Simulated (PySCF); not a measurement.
PySCF input file for CH₃FO₃Si, SMILES O=CO[Si@@H](O)F, HF/def2-TZVP. Geometry: ωB97X-D3(BJ)/def2-SVP. The structure was generated by enumeration; whether it is a known compound was not checked. One conformer was computed; it need not be the lowest.

```python
import numpy as np
from pyscf import gto, scf, dft, lo
from pyscf.data import radii
from pyscf.prop.polarizability import rks as pol

mol = gto.M(
    atom='''
    O     1.18982748    1.61208180    0.24265128
    C     1.51794008    0.57862906    0.76603846
    O     0.78742592   -0.53778664    0.76488053
    Si   -0.71018927   -0.64341032   -0.04489829
    O    -1.50654678    0.77783570    0.02353768
    F    -0.33371912   -1.06029658   -1.55848975
    H     2.47098921    0.43981514    1.31530983
    H    -1.47311152   -1.72419795    0.58458507
    H    -0.92504946    1.54597539   -0.08969771
    ''',
    basis='def2-TZVP',
    charge=0,
    spin=0,
    max_memory=1600,
    verbose=4,
)
mf = scf.RHF(mol).density_fit(auxbasis='def2-universal-jkfit')
mf.conv_tol = 1e-10
mf.max_cycle = 100
mf.kernel()
mf.analyze()

# [left out here: the lines that compute and print the populations, bond orders, multipoles and polarizability]
```

Output:

```
[...]
MO #141 energy= 3.74653114497727   occ= 0
MO #142 energy= 3.79191707325575   occ= 0
MO #143 energy= 3.83909712071251   occ= 0
MO #144 energy= 3.88671183501433   occ= 0
MO #145 energy= 3.90620727076884   occ= 0
MO #146 energy= 4.08262380027372   occ= 0
MO #147 energy= 4.16902111040975   occ= 0
MO #148 energy= 4.17802002867684   occ= 0
MO #149 energy= 4.22122090777645   occ= 0
MO #150 energy= 4.41978971101975   occ= 0
MO #151 energy= 4.50762454015694   occ= 0
MO #152 energy= 4.7416802985869    occ= 0
MO #153 energy= 4.82843789614799   occ= 0
MO #154 energy= 5.53509088348952   occ= 0
MO #155 energy= 5.54656443422003   occ= 0
MO #156 energy= 5.58170497764418   occ= 0
MO #157 energy= 5.58995523869643   occ= 0
MO #158 energy= 5.6038577756599    occ= 0
MO #159 energy= 5.62335447969931   occ= 0
MO #160 energy= 5.64376657442967   occ= 0
MO #161 energy= 5.67769041803411   occ= 0
MO #162 energy= 5.70921078669232   occ= 0
MO #163 energy= 5.83312944276341   occ= 0
MO #164 energy= 5.85180284707238   occ= 0
MO #165 energy= 5.90425463261996   occ= 0
MO #166 energy= 5.91707775779534   occ= 0
MO #167 energy= 6.04406779450402   occ= 0
MO #168 energy= 6.16073080072823   occ= 0
MO #169 energy= 6.368771701359     occ= 0
MO #170 energy= 6.4306488438619    occ= 0
MO #171 energy= 6.56311062895087   occ= 0
MO #172 energy= 6.64761107784669   occ= 0
MO #173 energy= 6.77070712871375   occ= 0
MO #174 energy= 6.82095939527454   occ= 0
MO #175 energy= 6.84115513418198   occ= 0
MO #176 energy= 6.87100371591986   occ= 0
MO #177 energy= 6.92219255571811   occ= 0
MO #178 energy= 6.96865525162624   occ= 0
MO #179 energy= 7.00793152502445   occ= 0
MO #180 energy= 7.03814799393967   occ= 0
MO #181 energy= 7.05711181303839   occ= 0
MO #182 energy= 7.09587350151838   occ= 0
MO #183 energy= 7.13579399191183   occ= 0
MO #184 energy= 7.21208216320663   occ= 0
MO #185 energy= 7.22997971689783   occ= 0
MO #186 energy= 7.28145954049786   occ= 0
MO #187 energy= 7.31756414163043   occ= 0
MO #188 energy= 7.38657236563658   occ= 0
MO #189 energy= 7.39357505579464   occ= 0
MO #190 energy= 7.39853535326669   occ= 0
MO #191 energy= 7.41927880160162   occ= 0
MO #192 energy= 7.44247524695161   occ= 0
MO #193 energy= 7.46424410414812   occ= 0
MO #194 energy= 7.49790177927403   occ= 0
MO #195 energy= 7.51491041333143   occ= 0
MO #196 energy= 7.56728655996255   occ= 0
MO #197 energy= 7.62348357301982   occ= 0
MO #198 energy= 7.71319146517132   occ= 0
MO #199 energy= 7.78259168868999   occ= 0
MO #200 energy= 8.94229449936424   occ= 0
MO #201 energy= 8.95364506085509   occ= 0
MO #202 energy= 9.19547872509879   occ= 0
MO #203 energy= 9.21625061898791   occ= 0
MO #204 energy= 9.38489923374743   occ= 0
MO #205 energy= 12.1626757245852   occ= 0
MO #206 energy= 23.9899699631009   occ= 0
MO #207 energy= 45.0696906756854   occ= 0
MO #208 energy= 45.2269239769515   occ= 0
MO #209 energy= 45.338569772535    occ= 0
MO #210 energy= 58.7396658285234   occ= 0
 ** Mulliken pop on meta-lowdin orthogonal AOs  **
 ** Mulliken pop  **
pop of  0 O 1s            1.99999
pop of  0 O 2s            1.67469
pop of  0 O 3s            0.00894
pop of  0 O 4s            0.00065
pop of  0 O 5s            0.00008
pop of  0 O 2px           1.74660
pop of  0 O 2py           1.55903
pop of  0 O 2pz           1.50581
pop of  0 O 3px           0.00509
pop of  0 O 3py           0.00234
pop of  0 O 3pz           0.00212
pop of  0 O 4px           0.00123
pop of  0 O 4py           0.00056
pop of  0 O 4pz           0.00087
pop of  0 O 3dxy          0.00388
pop of  0 O 3dyz          0.00638
pop of  0 O 3dz^2         0.00258
pop of  0 O 3dxz          0.00076
pop of  0 O 3dx2-y2       0.00479
pop of  0 O 4dxy          0.00017
pop of  0 O 4dyz          0.00028
pop of  0 O 4dz^2         0.00011
pop of  0 O 4dxz          0.00007
pop of  0 O 4dx2-y2       0.00028
pop of  0 O 4f-3          0.00019
pop of  0 O 4f-2          0.00017
pop of  0 O 4f-1          0.00017
pop of  0 O 4f+0          0.00014
pop of  0 O 4f+1          0.00002
pop of  0 O 4f+2          0.00032
pop of  0 O 4f+3          0.00030
pop of  1 C 1s            1.99999
pop of  1 C 2s            0.89936
pop of  1 C 3s            0.00974
pop of  1 C 4s            0.00172
pop of  1 C 5s            0.00043
pop of  1 C 2px           0.92481
pop of  1 C 2py           0.77196
pop of  1 C 2pz           0.75499
pop of  1 C 3px           0.00553
pop of  1 C 3py           0.01899
pop of  1 C 3pz           0.00464
pop of  1 C 4px           0.00100
pop of  1 C 4py           0.00070
pop of  1 C 4pz           0.00071
pop of  1 C 3dxy          0.00720
pop of  1 C 3dyz          0.00628
pop of  1 C 3dz^2         0.00397
pop of  1 C 3dxz          0.00406
pop of  1 C 3dx2-y2       0.00561
pop of  1 C 4dxy          0.00026
pop of  1 C 4dyz          0.00017
pop of  1 C 4dz^2         0.00011
pop of  1 C 4dxz          0.00022
pop of  1 C 4dx2-y2       0.00065
pop of  1 C 4f-3          0.00058
pop of  1 C 4f-2          0.00044
pop of  1 C 4f-1          0.00056
pop of  1 C 4f+0          0.00065
pop of  1 C 4f+1          0.00023
pop of  1 C 4f+2          0.00097
pop of  1 C 4f+3          0.00091
pop of  2 O 1s            1.99999
pop of  2 O 2s            1.61179
pop of  2 O 3s            0.00360
pop of  2 O 4s            0.00153
pop of  2 O 5s            0.00012
pop of  2 O 2px           1.59781
pop of  2 O 2py           1.61224
pop of  2 O 2pz           1.78871
pop of  2 O 3px           0.00446
pop of  2 O 3py           0.00372
pop of  2 O 3pz           0.00394
pop of  2 O 4px           0.00342
pop of  2 O 4py           0.00158
pop of  2 O 4pz           0.00256
pop of  2 O 3dxy          0.00289
pop of  2 O 3dyz          0.00184
pop of  2 O 3dz^2         0.00202
pop of  2 O 3dxz          0.00250
pop of  2 O 3dx2-y2       0.00296
pop of  2 O 4dxy          0.00015
pop of  2 O 4dyz          0.00016
pop of  2 O 4dz^2         0.00020
pop of  2 O 4dxz          0.00040
pop of  2 O 4dx2-y2       0.00034
pop of  2 O 4f-3          0.00016
pop of  2 O 4f-2          0.00015
pop of  2 O 4f-1          0.00013
pop of  2 O 4f+0          0.00016
pop of  2 O 4f+1          0.00018
pop of  2 O 4f+2          0.00013
pop of  2 O 4f+3          0.00044
pop of  3 Si 1s           2.00000
pop of  3 Si 2s           1.99981
pop of  3 Si 3s           0.76071
pop of  3 Si 4s           0.00845
pop of  3 Si 5s           0.00022
pop of  3 Si 2px          1.99999
pop of  3 Si 2py          1.99999
pop of  3 Si 2pz          1.99999
pop of  3 Si 3px          0.48048
pop of  3 Si 3py          0.56904
pop of  3 Si 3pz          0.43158
pop of  3 Si 4px          0.01212
pop of  3 Si 4py          0.01285
pop of  3 Si 4pz          0.01241
pop of  3 Si 5px          0.00190
pop of  3 Si 5py          0.00170
pop of  3 Si 5pz          0.00219
pop of  3 Si 6px          0.00005
pop of  3 Si 6py          0.00005
pop of  3 Si 6pz          0.00005
pop of  3 Si 3dxy         0.01211
pop of  3 Si 3dyz         0.01711
pop of  3 Si 3dz^2        0.01064
pop of  3 Si 3dxz         0.01286
pop of  3 Si 3dx2-y2      0.01114
pop of  3 Si 4dxy         0.00494
pop of  3 Si 4dyz         0.00336
pop of  3 Si 4dz^2        0.00420
pop of  3 Si 4dxz         0.00369
pop of  3 Si 4dx2-y2      0.00283
pop of  3 Si 4f-3         0.00091
pop of  3 Si 4f-2         0.00139
pop of  3 Si 4f-1         0.00107
pop of  3 Si 4f+0         0.00177
pop of  3 Si 4f+1         0.00156
pop of  3 Si 4f+2         0.00058
pop of  3 Si 4f+3         0.00104
pop of  4 O 1s            1.99999
pop of  4 O 2s            1.63062
pop of  4 O 3s            0.00186
pop of  4 O 4s            0.00171
pop of  4 O 5s            0.00010
pop of  4 O 2px           1.76421
pop of  4 O 2py           1.48667
pop of  4 O 2pz           1.88172
pop of  4 O 3px           0.00251
pop of  4 O 3py           0.00343
pop of  4 O 3pz           0.00411
pop of  4 O 4px           0.00267
pop of  4 O 4py           0.00311
pop of  4 O 4pz           0.00152
pop of  4 O 3dxy          0.00658
pop of  4 O 3dyz          0.00079
pop of  4 O 3dz^2         0.00324
pop of  4 O 3dxz          0.00274
pop of  4 O 3dx2-y2       0.00204
pop of  4 O 4dxy          0.00044
pop of  4 O 4dyz          0.00015
pop of  4 O 4dz^2         0.00037
pop of  4 O 4dxz          0.00027
pop of  4 O 4dx2-y2       0.00033
pop of  4 O 4f-3          0.00005
pop of  4 O 4f-2          0.00002
pop of  4 O 4f-1          0.00026
pop of  4 O 4f+0          0.00019
pop of  4 O 4f+1          0.00018
pop of  4 O 4f+2          0.00005
pop of  4 O 4f+3          0.00046
pop of  5 F 1s            1.99999
pop of  5 F 2s            1.84456
pop of  5 F 3s            0.00210
pop of  5 F 4s            0.00060
pop of  5 F 5s            0.00007
pop of  5 F 2px           1.93241
pop of  5 F 2py           1.93166
pop of  5 F 2pz           1.82237
pop of  5 F 3px           0.00142
pop of  5 F 3py           0.00243
pop of  5 F 3pz           0.00047
pop of  5 F 4px           0.00124
pop of  5 F 4py           0.00129
pop of  5 F 4pz           0.00304
pop of  5 F 3dxy          0.00027
pop of  5 F 3dyz          0.00246
pop of  5 F 3dz^2         0.00431
pop of  5 F 3dxz          0.00233
pop of  5 F 3dx2-y2       0.00028
pop of  5 F 4dxy          0.00004
pop of  5 F 4dyz          0.00039
pop of  5 F 4dz^2         0.00070
pop of  5 F 4dxz          0.00036
pop of  5 F 4dx2-y2       0.00005
pop of  5 F 4f-3          0.00000
pop of  5 F 4f-2          0.00002
pop of  5 F 4f-1          0.00009
pop of  5 F 4f+0          0.00011
pop of  5 F 4f+1          0.00008
pop of  5 F 4f+2          0.00002
pop of  5 F 4f+3          0.00000
pop of  6 H 1s            0.87560
pop of  6 H 2s            0.00954
pop of  6 H 3s            0.00317
pop of  6 H 2px           0.00172
pop of  6 H 2py           0.00046
pop of  6 H 2pz           0.00053
pop of  7 H 1s            1.12630
pop of  7 H 2s            0.00586
pop of  7 H 3s            0.00080
pop of  7 H 2px           0.00218
pop of  7 H 2py           0.00411
pop of  7 H 2pz           0.00140
pop of  8 H 1s            0.60204
pop of  8 H 2s            0.00814
pop of  8 H 3s            0.00567
pop of  8 H 2px           0.00115
pop of  8 H 2py           0.00130
pop of  8 H 2pz           0.00134
 [note: PySCF takes these on meta-Lowdin orbitals]
 ** Mulliken atomic charges  **
charge of    0O =     -0.52859
charge of    1C =      0.57257
charge of    2O =     -0.65028
charge of    3Si =      1.61520
charge of    4O =     -0.80240
charge of    5F =     -0.55519
charge of    6H =      0.10898
charge of    7H =     -0.14064
charge of    8H =      0.38037
Dipole moment(X, Y, Z, Debye):  1.06345, -0.95380,  1.87243
Mulliken charges [-0.4912  0.4648 -0.4772  1.0526 -0.6342 -0.4005  0.1328 -0.0367  0.3897] spin [0. 0. 0. 0. 0. 0. 0. 0. 0.]
lowdin charges [ 0.0186 -0.3508  0.0869  0.1536 -0.135  -0.0485  0.123  -0.0466  0.1988] spin [0. 0. 0. 0. 0. 0. 0. 0. 0.]
meta_lowdin charges [-0.5286  0.5726 -0.6503  1.6152 -0.8024 -0.5552  0.109  -0.1406  0.3804] spin [0. 0. 0. 0. 0. 0. 0. 0. 0.]
IAO charges [-0.5365  0.5639 -0.6835  1.7503 -0.858  -0.5848  0.1388 -0.1855  0.3953] spin [0. 0. 0. 0. 0. 0. 0. 0. 0.]
bond order O1-C2: Mayer 1.882, Wiberg (Lowdin) 2.721
bond order O1-O3: Mayer 0.005, Wiberg (Lowdin) 0.148
bond order C2-O3: Mayer 1.108, Wiberg (Lowdin) 1.762
bond order C2-Si4: Mayer 0.035, Wiberg (Lowdin) 0.192
bond order O3-Si4: Mayer 0.902, Wiberg (Lowdin) 1.268
bond order Si4-O5: Mayer 1.181, Wiberg (Lowdin) 1.693
bond order Si4-F6: Mayer 0.989, Wiberg (Lowdin) 1.624
bond order C2-H7: Mayer 0.971, Wiberg (Lowdin) 0.890
bond order Si4-H8: Mayer 0.989, Wiberg (Lowdin) 0.933
bond order Si4-H9: Mayer 0.030, Wiberg (Lowdin) 0.114
bond order O5-H9: Mayer 0.820, Wiberg (Lowdin) 0.977
dipole / D [ 1.0634 -0.9538  1.8724] traceless quadrupole (Buckingham) / D A [[ 3.6463  0.381   3.5261]
 [ 0.381  -2.9683 -1.5013]
 [ 3.5261 -1.5013 -0.678 ]]
ESP charges [-0.5924  0.6895 -0.596   1.2125 -0.7915 -0.3682  0.0711 -0.1318  0.5067]
Isotropic polarizability 37.4467497483
Polarizability anisotropy 8.00865962714
```

The calculation finished and met its thresholds. The polarizability is in bohr³. The printed anisotropy is formed from the tensor's diagonal elements alone, so it depends on the axes; the off-diagonal elements here (xy 2.62, xz 2.96, yz −1.79 bohr³) make the true, rotation-invariant anisotropy larger.

Cost: about 30 core-seconds (a rough figure).
